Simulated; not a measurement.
Species: Sb III. Configuration: [Kr] 4d10 5s2 5p1 (the NIST ground configuration).

Method: scalar-relativistic Kohn-Sham, PBE, spin-polarised, spherical densities, finite nucleus; open shells are filled with parallel spins first (spin-orbit coupling, left out, can overturn this in heavy ions); Fermi nuclear charge, rms radius 4.6802 fm; computed with a radial shooting solver on a logarithmic mesh with Libxc functionals.

Energy parts (hartree):
part                        energy
total                  -6480.38484
kinetic                 6777.46279
electron-nucleus      -15639.99428
Hartree                 2551.75031
exchange-correlation    -169.60366

Orbitals (lengths in bohr, moments of r in powers of bohr; <r^-3> diverges for s and p1/2; r(90%) holds 90 % of the orbital's charge):
\begin{tabular}{lrrrrr}
orbital & occ. & eigenvalue (hartree) & r(90%) & <r^-3> & <r> \\ \hline
1s up & 1 & -1114.328 & 0.0511 & - & 0.02842 \\
1s down & 1 & -1114.327 & 0.0511 & - & 0.02842 \\
2s up & 1 & -170.1478 & 0.189 & - & 0.1226 \\
2s down & 1 & -170.1475 & 0.189 & - & 0.1226 \\
2p up & 3 & -152.8251 & 0.174 & 5036 & 0.1071 \\
2p down & 3 & -152.8243 & 0.174 & 5036 & 0.1071 \\
3s up & 1 & -33.90491 & 0.486 & - & 0.3305 \\
3s down & 1 & -33.90404 & 0.486 & - & 0.3305 \\
3p up & 3 & -28.25731 & 0.494 & 942.8 & 0.3287 \\
3p down & 3 & -28.25630 & 0.494 & 942.8 & 0.3287 \\
3d up & 5 & -19.63839 & 0.481 & 129.8 & 0.3054 \\
3d down & 5 & -19.63747 & 0.481 & 129.8 & 0.3054 \\
4s up & 1 & -6.14712 & 1.14 & - & 0.7907 \\
4s down & 1 & -6.14493 & 1.14 & - & 0.7907 \\
4p up & 3 & -4.41832 & 1.25 & 174.6 & 0.8521 \\
4p down & 3 & -4.41587 & 1.25 & 174.6 & 0.8518 \\
4d up & 5 & -1.90746 & 1.58 & 17.02 & 1.027 \\
4d down & 5 & -1.90216 & 1.57 & 17.10 & 1.023 \\
5s up & 1 & -1.09602 & 3.03 & - & 2.091 \\
5s down & 1 & -1.06331 & 3.02 & - & 2.084 \\
5p up & 1 & -0.75388 & 3.64 & 17.78 & 2.491 \\
5p down & 0 & -0.71900 & 3.66 & 17.87 & 2.498 \\
\end{tabular}

The highest occupied level is 5p up at -20.514 eV. Spin moment in Bohr magnetons: 1. Summed over all electrons, <r^2> = 37.81 bohr^2, which gives a Langevin (diamagnetic) susceptibility term of -29.9 x 10^-6 cm^3/mol. The spin density at the nucleus is -1.140 e/bohr^3 (1s -0.121, 2s 0.042, 3s 0.022, 4s 0.049, 5s -1.132). For comparison, the ionisation energy in NIST's Atomic Spectra Database is 25.324 eV (measured). In exact Kohn-Sham theory the highest level is minus the ionisation energy, but local and semilocal functionals leave it too shallow, through self-interaction and a potential that decays too fast; potentials with the right tail come closer. The electron density at the nucleus is 2.152e+05 e/bohr^3 (large components only).

Cost: the run behind this needed 0.3 s of wall time on one thread (processor not recorded).
